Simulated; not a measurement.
All-electron atom: Lv in [Rn] 5f14 6d8 7s2 7p4 7d2 (a chosen configuration; the ground configuration is not known). Calculated with a radial shooting solver on a logarithmic mesh with Libxc functionals: scalar-relativistic Kohn-Sham, BP86, spin-unpolarised, spherical densities, point nucleus. Some entries of the table are withheld. Estimate them.

orbital,occ.,eigenvalue (hartree),<r> (bohr),<r^2> (bohr^2)
1s,2,-7889.389,0.008997,0.0001203
2s,2,-1638.672,0.03798,0.001745
2p,6,-1180.444,0.03967,(1)
3s,2,-443.3003,0.09999,0.01152
3p,6,-322.0741,0.1118,(2)
3d,10,-257.2188,0.1037,0.01255
4s,2,-129.6838,0.2135,0.05151
4p,6,-90.69408,0.2447,0.06801
4d,10,-66.06550,(3),0.07355
4f,14,(4),0.2393,0.06586
5s,2,-35.60625,0.4187,0.1961
5p,6,-22.55545,0.4928,0.2724
5d,10,-13.45356,0.5530,0.3458
6s,2,-7.73894,0.8330,0.7716
5f,14,-5.21679,0.6392,0.4715
6p,6,-4.02396,1.042,1.210
6d,8,-1.45908,1.355,2.074
7s,2,-1.19508,1.833,(5)
7p,4,-0.43978,2.597,7.590
7d,2,-0.04679,5.472,35.46

Answer. 
(1) 2p <r^2> (bohr^2): 0.001944
(2) 3p <r^2> (bohr^2): 0.01456
(3) 4d <r> (bohr): 0.2531
(4) 4f eigenvalue (hartree): -43.90646
(5) 7s <r^2> (bohr^2): 3.743

Run time: the calculation behind this took 0.39 s on one thread (processor not recorded).
